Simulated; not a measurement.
Basis-set extrapolation for C12H10Cl2Si, SMILES `Cl[Si](Cl)(c1ccccc1)c1ccccc1` (PBE0-D4/def2-TZVP geometry, frozen core). Multiplicity 1, RHF reference.

```csv
,def2-TZVPP,def2-QZVPP
HF,-1668.509771,-1668.562299
MP2 correlation,-2.371086,-2.538368
CCSD(T) correlation,-2.566132,not run
```

Energies in hartree. Use E(X) = E(∞) + A·exp(−7.88·√X) for Hartree–Fock and E(X) = E(∞) + B·X^(−2.97) for correlation, with X = 3 and 4, and add CCSD(T) minus MP2 of the smaller set to the MP2 limit.

Task: What is the CCSD(T) energy at the basis-set limit?

Result: HF limit: -1668.562299 + (-0.052528) × 0.13774 = -1668.56953. MP2 limit: -2.538368 + (-0.167282) × 0.74074 = -2.66228. Higher-order term: -2.566132 − (-2.371086) = -0.19505. Total: -1671.42686 hartree, 220.2 kcal/mol below CCSD(T)/def2-TZVPP.

Wall-clock times of runs on this molecule (25 atoms): PBE0-D4/def2-TZVPP single point, 2.7 s; CCSD(T)/def2-TZVPP single point, 1.7 min. They ran on one NVIDIA H100 GPU, with 11 threads of AMD EPYC 7R13. The hosts were shared, and the program was a development build.
